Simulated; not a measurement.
Rh2+, configuration [Ar] 3d10 4s2 4p4 4d9 (not the ground configuration).

Method: Dirac Kohn-Sham, BP86, spin-unpolarised, spherical densities, point nucleus; open shells fill j = l - 1/2 first; computed with a radial shooting solver on a logarithmic mesh with Libxc functionals.

Energy parts (hartree):
total: -4781.71785
kinetic: 4985.35522
electron-nucleus: -11537.41467
Hartree: 1909.23959
exchange-correlation: -138.89800

Orbitals (lengths in bohr, moments of r in powers of bohr):
| orbital | occ. | eigenvalue (hartree) | <1/r> |
|---|---|---|---|
| 1s1/2 | 2 | -847.4386 | 47.06 |
| 2s1/2 | 2 | -123.6504 | 10.79 |
| 2p1/2 | 2 | -114.5668 | 10.77 |
| 2p3/2 | 4 | -109.2473 | 10.18 |
| 3s1/2 | 2 | -22.88787 | 3.744 |
| 3p1/2 | 2 | -19.33009 | 3.648 |
| 3p3/2 | 4 | -18.41482 | 3.504 |
| 3d3/2 | 4 | -12.11181 | 3.331 |
| 3d5/2 | 6 | -11.93131 | 3.294 |
| 4s1/2 | 2 | -3.91460 | 1.422 |
| 4p1/2 | 2 | -2.82194 | 1.304 |
| 4p3/2 | 2 | -2.67326 | 1.260 |
| 4d3/2 | 4 | -1.02885 | 0.9583 |
| 4d5/2 | 5 | -1.01129 | 0.9473 |
| 5s1/2 | 0 | -0.73944 | 0.4968 |
| 5p1/2 | 0 | -0.52126 | 0.4148 |
| 5p3/2 | 0 | -0.50586 | 0.4036 |

The highest occupied level is 4d5/2 at -27.519 eV. The density falls to 0.001 e/bohr^3 at r = 3.41 bohr.

Timing: the run behind this took 0.2 s (wall time) on one thread of Arm Neoverse N1. The host was shared with other jobs.
